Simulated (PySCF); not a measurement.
Al(Cl)2(OH)(NH3) (AlCl2H4NO), SMILES N.[OH][Al]([Cl])[Cl] (of its parts, which are bonded in the computed structure), neutral, multiplicity 1. Atoms are numbered in the order given.

```xyz
9

Al    -0.2222    -0.2169     0.0000
Cl     0.0271     0.9082    -1.7959
Cl     0.0271     0.9082     1.7959
O     -1.3360    -1.5236     0.0000
H     -2.2918    -1.4330     0.0000
N      1.4109    -1.3760     0.0000
H      1.0876    -2.3480     0.0000
H      1.9910    -1.2280     0.8294
H      1.9910    -1.2280    -0.8294
```

The structure is a stationary point at r2SCAN-D4/def2-SVP. The structure was generated by enumeration; whether it is a known compound was not checked. One conformer was computed; it need not be the lowest.

These are B3LYP/def2-TZVP run with PySCF values and carry that method's errors.

ESP charges are fitted to the potential on shells at 1.4 to 2.0 van der Waals radii. Atomic charges (e):

```csv
atom,ESP fit,Löwdin,Mulliken
Al1,0.74,-1.01,0.57
Cl2,-0.34,0.22,-0.32
Cl3,-0.34,0.22,-0.32
O4,-0.80,-0.15,-0.59
H5,?,0.18,0.31
N6,?,-0.04,-0.50
H7,?,0.20,0.29
H8,?,0.19,0.28
H9,?,0.19,0.28
```

Task: Fill in the missing entries. (The exact figures need the calculation; the answer reports its results.)

Result: 
- H5, ESP fit: 0.43
- N6, ESP fit: -0.70
- H7, ESP fit: 0.37
- H8, ESP fit: 0.33
- H9, ESP fit: 0.33
